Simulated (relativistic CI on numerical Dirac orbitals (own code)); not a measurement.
## One change at a time: Po³⁴⁺

Base calculation: Dirac-Coulomb-Breit CI, orbitals from a KLI potential per configuration, a model potential for QED, unscaled Slater integrals.

Configurations in the expansion (outside the closed core [Ar] 3d10 4p6): 4s2.4d10.4f4, 4s2.4d10.4f3.5s, 4s2.4d10.4f3.5p, 4s2.4d10.4f2.5s2, 4s2.4d10.4f2.5s.5p, 4s2.4d10.4f3.5d, 4s.4d10.4f5, 4s2.4d10.4f2.5p2, 4s2.4d10.4f2.5s.5d, 4s2.4d9.4f3.5s2, 4s2.4d10.4f3.5f, 4s2.4d10.4f3.6s, 4s2.4d10.4f3.6p. Levels of other configurations are missing.

Variants: (1) P86 correlation estimate; (2) only the first configuration; (3) only the first 3 configurations. Shifts of the energy above 4s2.4d10.4f4 5I_4, in cm⁻¹, for the lowest level and the first level of each name with at least 55 % of one term (blank where a level changes its place among those of its configuration and J or its character, or is not in the variant):

```
             Level      Base  Δ(1)   Δ(2)   Δ(3)
 4s2.4d10.4f4 5I_4       0.0   0.0    0.0    0.0
 4s2.4d10.4f4 5I_5   41290.3  -0.1  -27.9  -15.3
 4s2.4d10.4f4 5I_6   67076.4  -0.1  -26.4  -17.6
 4s2.4d10.4f4 5F_1   77482.3   0.0  -11.1  -52.1
 4s2.4d10.4f4 3K_6  113676.8  -0.1  -15.8  -19.9
 4s2.4d10.4f4 5F_4  126296.3  +0.1  +24.9   -2.6
 4s2.4d10.4f4 3M_9  161587.2  -0.1  -28.5  -23.2
 4s2.4d10.4f4 3L_8  161611.5  -0.1  -39.0  -40.0
 4s2.4d10.4f4 3I_6  174519.0  +0.1   +5.0  -25.4
 4s2.4d10.4f4 5D_2  182177.0  +0.1  +20.8   -4.4
4s2.4d10.4f4 3M_10  191561.9  -0.1  -34.4  -28.6
 4s2.4d10.4f4 3L_9  220351.3  -0.1  -19.7  -19.9
```

At this charge energies of transitions that change n are usually good to better than 1 %, and those within a shell (Δn = 0) to a few per cent. Terms inside the open d or f shell come out too wide with unscaled integrals, by 10 to 20 % near the neutral atom and by less at high charge.

Ionisation energy from one configuration of each of the two ions, the ground ones as tabulated or assumed: base 1360.27 eV; P86 correlation estimate 1362.41 eV. The NIST ASD value (theoretical) is 1380 ± 70 eV.

LS names give the leading component of a level, which can be under half, so a name can repeat, a term be missing and a line seem to break the LS rules.

Run times: 4 timed runs behind this took 0.12 to 2.3 s of wall time each, on one thread (processor not recorded).
